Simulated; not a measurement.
A made-up structure of C2H4Si2, closed shell:

```xyz
8
angstrom
C -0.3530 2.5281 -0.0432
Si -0.6311 0.8891 0.3556
Si 0.6305 -0.8892 -0.3564
C 0.3531 -2.5281 0.0433
H -0.9976 3.3157 0.3350
H 0.4601 2.8634 -0.6784
H 0.9977 -3.3157 -0.3349
H 1.7253 -0.0841 -0.7682
```

It is relaxed with PBE-D4/def2-SVP and then PBE0-D4/def2-TZVP. Atoms count as bonded within 1.22 times the sum of their covalent radii (H–H: 0.88 Å). The end point is not checked to be a true minimum.

Problem. Does its bonding change? (Judge from chemistry; the calculation decides.)

Solution. By the calculation: Yes. Formed: C1–Si3, Si2–C4; broken: none.

Where it ends: The first stage lowers the energy by 4.83 eV in 40 steps. It ends as C₂H₄Si₂ (C1=[Si]2C[SiH]12):
| atom | x (Å) | y (Å) | z (Å) |
| --- | --- | --- | --- |
| C1 | 0.0461 | 1.5256 | 0.0367 |
| Si2 | -1.1624 | -0.0090 | 0.4662 |
| Si3 | 0.9975 | 0.1650 | -0.7176 |
| C4 | 0.2503 | -1.1175 | 0.1886 |
| H5 | -0.3437 | 2.3518 | -0.5561 |
| H6 | 0.4671 | 1.8912 | 0.9730 |
| H7 | 0.3599 | -2.1898 | 0.2631 |
| H8 | 1.5703 | 0.1617 | -2.1011 |

For scale, one of the runs: PBE0-D4/def2-TZVP relaxation, 160 basis functions, launched by `dft run in.yaml --threads 2 --pin off --events-out ev --progress --plain --max-ram 4352MiB`. Hardware: 2 CPU threads of an Arm Neoverse V2, shared host. Wall time about 32 s.
